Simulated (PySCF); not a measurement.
Cu(CO)(CF3), C2CuF3O (singlet state).
Geometry (PBE0-D3(BJ)/def2-SVP, Å), atoms numbered from 1 in this order:
```
atom  x, y, z in Å
Cu1   -0.0061   -0.0120    0.6614
C2    -0.0342   -0.0057    2.5033
O3    -0.0530    0.0018    3.6303
C4     0.0333   -0.0205   -1.3095
F5    -0.5623    1.0594   -1.8744
F6    -0.5798   -1.0928   -1.8690
F7     1.2940   -0.0323   -1.8107
```

The calculation used TDDFT wB97X-D/def2-SVPD, vertical, gas phase, core orbitals frozen in the response (PySCF).

Broadening: Gaussians 0.5 eV wide at half height, area fixed by f = 4.319×10⁻⁹ ∫ε dν̃. The cross-section is σ = 3.8235×10⁻²¹ ε cm², given in Mb (10⁻¹⁸ cm²). The width is an assumption, not a result. The curve ends short of the highest state used, and states not computed would add to its high-energy end.

```csv
λ (nm),σ (Mb)
187.0,4.90
191.2,7.58
195.5,14.11
199.8,17.39
204.1,14.44
208.4,8.48
212.7,3.73
216.9,1.45
221.2,0.78
225.5,0.87
229.8,1.22
234.1,1.61
238.4,1.89
242.6,1.95
246.9,1.77
251.2,1.39
255.5,0.96
259.8,0.59
264.1,0.32
268.3,0.16
272.6,0.07
276.9,0.04
281.2,0.04
285.5,0.09
289.8,0.20
294.1,0.44
298.3,0.85
302.6,1.52
306.9,2.48
311.2,3.71
315.5,5.15
319.8,6.66
324.0,8.02
328.3,9.14
332.6,9.83
336.9,10.03
341.2,9.75
345.5,9.06
349.7,8.10
354.0,6.94
358.3,5.75
362.6,4.60
366.9,3.57
371.2,2.69
375.5,1.98
379.7,1.43
384.0,1.00
388.3,0.69
392.6,0.46
396.9,0.31
401.2,0.20
405.4,0.13
409.7,0.08
414.0,0.05
418.3,0.03
422.6,0.02
```

(1) Locate the maxima and give the states behind the curve.

(2) Does any computed singlet lie in the visible range?

(3) On this curve, what absorbance would a 10⁻⁵ mol/L sample give at 266 nm over a 1 cm path?

(4) Coming from long wavelengths, where does ε first pass 100 L mol⁻¹ cm⁻¹?

Results:

(1) 337 nm (3.68 eV), ε about 2600, made up of S1 (50%) and S2 (50%); 242 nm (5.13 eV), ε about 510, made up of S6 (42%) and S7 (42%); 200 nm (6.21 eV), ε about 4500, made up of S12 (100%) (ε in L mol⁻¹ cm⁻¹; maxima over ε = 5, shares over 10%). At its high-energy end, 6.63 eV, the curve is still rising (ε about 1300, from S12, S13, S14 and S15). The states used: S1 3.68 eV (f 0.024); S2 3.69 eV (f 0.024); S3 4.90 eV (f 0.0000); S4 4.90 eV (f 0.0000); S5 5.02 eV (f 0.0000); S6 5.08 eV (f 0.0041); S7 5.08 eV (f 0.0040); S8 5.14 eV (f 0.0000); S9 5.14 eV (f 0.0000); S10 5.38 eV (f 0.0015); S11 5.38 eV (f 0.0016); S12 6.20 eV (f 0.084); S13 7.20 eV (f 0.122); S14 7.20 eV (f 0.122); S15 7.23 eV (f 0.326).

(2) No computed singlet lies in the visible range (380 to 750 nm); the lowest, at 337 nm, stands 0.42 eV above its violet end (3.26 eV).

(3) 266 nm is 4.661 eV, where ε is about 62 L mol⁻¹ cm⁻¹, so A = ε c l ≈ 0.00062 (Beer–Lambert, with the gas-phase spectrum and the assumed width).

(4) At about 394 nm (3.14 eV), 0.54 eV below S1.

Hardware: Arm Neoverse N1, one thread, shared host. Cost: 62 s (with the writing of density and orbital grids), 0.80 GiB resident at most.
